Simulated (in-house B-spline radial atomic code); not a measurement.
Removing one electron from Bk¹⁹⁺

Closed shell [Xe] 4f14 5d10. Computed with an all-electron radial atomic-structure program (B-spline basis): Koopmans values of Dirac-Hartree-Fock plus a diagonal self-energy, in second order or with its direct term screened (direct RPA, with the hole-particle interaction, or full time-dependent Hartree-Fock), linearised in energy; no-pair Dirac-Coulomb Hamiltonian, finite nucleus. Shifts add to the Koopmans value (the ΔSCF shift is orbital relaxation alone); the final value takes TDHF screening with Breit and QED.

Command:
```bash
python run_mb.py task.json out
```
Settings (nuclear radius in fm, box in bohr, cutoff in hartree):
```
basis_form          2
Z                   97
core_configuration  [Xe] 4f14 5d10
rms_radius          5.81532
mass_number         247
speed_of_light      137.036
box_radius          4.829
lmax                7
intervals           58
virtual_cutoff      37636.0
```

Cost of the run: 3.1 min on 1 thread of Arm Neoverse V1, with other jobs on the host.

Energies in eV:

| subshell | Koopmans | ΔSCF shift | second order | direct RPA | hole-particle | TDHF | Breit + QED | final |
| --- | --- | --- | --- | --- | --- | --- | --- | --- |
| 5d5/2 | 498.87 | -1.042 | ? | ? | ? | ? | ? | ? |
| 5d3/2 | 512.74 | -1.166 | 0.390 | 0.531 | 0.424 | 0.437 | -0.331 | 512.84 |

(1) What does the self-energy do to 5d5/2?

Answers

(1) It shifts the removal energy by 0.370 eV in second order, 0.536 with direct RPA, 0.439 with the hole-particle term and 0.452 with TDHF screening (quasi-particle weight 0.988); Breit and QED add -0.159 eV. The final value is 499.16 eV, against 497 ± 4 eV (NIST, tabulated theory).
